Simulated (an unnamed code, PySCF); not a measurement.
H$_{7}$ClOSi$_{3}$ (SMILES O[Si]([SiH3])([SiH3])Cl), singlet, geometry from GFN2-xTB, with bond 9-3 at 1.8 times its length. Base run: CASSCF(2,3)/STO-3G run with PySCF.

Here is a job for PySCF.
```python
from pyscf import gto, scf, mcscf
import numpy

mol = gto.M(
    atom='''
O    -0.34204581    1.19478526   -1.37476638
Si   -0.04483154    0.11650891   -0.18039165
Si    2.22431779   -0.26325627   -0.49627047
Si   -1.64747051   -1.57371763   -0.20046571
Cl   -0.34242533    1.16974097    1.59224320
H    -1.11088987    1.75989090   -1.40488057
H     2.77081049   -1.08084981    0.59274766
H     3.05978515    0.93909477   -0.57801092
H     2.59833371   -1.61506549   -2.73161568
H    -3.03545185   -1.11237321   -0.05428350
H    -1.41143670   -2.54866989    0.86625215
H    -1.59554506   -2.30020035   -1.47390988
''',
    basis='sto-3g',
    verbose=4,
)

mf = scf.RHF(mol)
mf.kernel()
mc = mcscf.CASSCF(mf, 3, 2)
mc.fix_spin_(ss=0.0)
mc.kernel()
occ = numpy.linalg.eigvalsh(mc.fcisolver.make_rdm1(mc.ci, mc.ncas, mc.nelecas))[::-1]
ss = mc.fcisolver.spin_square(mc.ci, mc.ncas, mc.nelecas)[0]
print('natural occupations', occ.round(4), ' <S^2>', round(ss, 4))
```

Programs used: unnamed code, PySCF; a row that names a program was run with it.

Variants of this job, named by their change:

```json
[
 {"change": "base", "ΔE vs base (kcal/mol)": "0.000", "natural occupations": "1.56 0.44 0.00", "<S^2> of the state": "0.00"},
 {"change": "correction = SC-NEVPT2", "ΔE vs base (kcal/mol)": "-92.0", "natural occupations": "1.56 0.44 0.00", "<S^2> of the state": "0.00"},
 {"change": "active space = 10 electrons, 8 orbitals", "ΔE vs base (kcal/mol)": "___", "natural occupations": "___", "<S^2> of the state": "0.00"},
 {"change": "active space = 4 electrons, 5 orbitals", "ΔE vs base (kcal/mol)": "___", "natural occupations": "___", "<S^2> of the state": "0.00"},
 {"change": "code = unnamed; correction = SC-NEVPT2, all electrons", "ΔE vs base (kcal/mol)": "-92.1", "natural occupations": "-", "<S^2> of the state": "-"},
 {"change": "fix_spin_ = off", "ΔE vs base (kcal/mol)": "0.000", "natural occupations": "1.56 0.44 0.00", "<S^2> of the state": "0.00"},
 {"change": "start = MP2 natural orbitals", "ΔE vs base (kcal/mol)": "0.000", "natural occupations": "1.56 0.44 0.00", "<S^2> of the state": "0.00"},
 {"change": "orbitals = fixed (CASCI)", "ΔE vs base (kcal/mol)": "7.10", "natural occupations": "1.60 0.40 0.00", "<S^2> of the state": "0.00"},
 {"change": "conv_tol = 1e-5", "ΔE vs base (kcal/mol)": "0.009", "natural occupations": "1.56 0.44 0.00", "<S^2> of the state": "0.00"},
 {"change": "orbitals = fixed (CASCI); correction = SC-NEVPT2", "ΔE vs base (kcal/mol)": "-91.7", "natural occupations": "1.60 0.40 0.00", "<S^2> of the state": "0.00"},
 {"change": "active space = 8 electrons, 9 orbitals", "ΔE vs base (kcal/mol)": "___", "natural occupations": "___", "<S^2> of the state": "0.00"}
]
```

Fill in the missing entries.


- active space = 10 electrons, 8 orbitals, ΔE vs base (kcal/mol): -14.17
- active space = 10 electrons, 8 orbitals, natural occupations: 2.00 2.00 1.99 1.98 1.57 0.43 0.02 0.02
- active space = 4 electrons, 5 orbitals, ΔE vs base (kcal/mol): -6.89
- active space = 4 electrons, 5 orbitals, natural occupations: 1.98 1.56 0.44 0.02 0.00
- active space = 8 electrons, 9 orbitals, ΔE vs base (kcal/mol): -25.07
- active space = 8 electrons, 9 orbitals, natural occupations: 1.98 1.98 1.97 1.57 0.43 0.03 0.02 0.02 0.00

Active orbitals are taken around the Fermi level unless the row says otherwise; CASSCF can end in different local minima, and two programs can end on different orbitals. State-averaged rows give the lowest state.

The unnamed code warned in this series: the state or the total is in doubt.
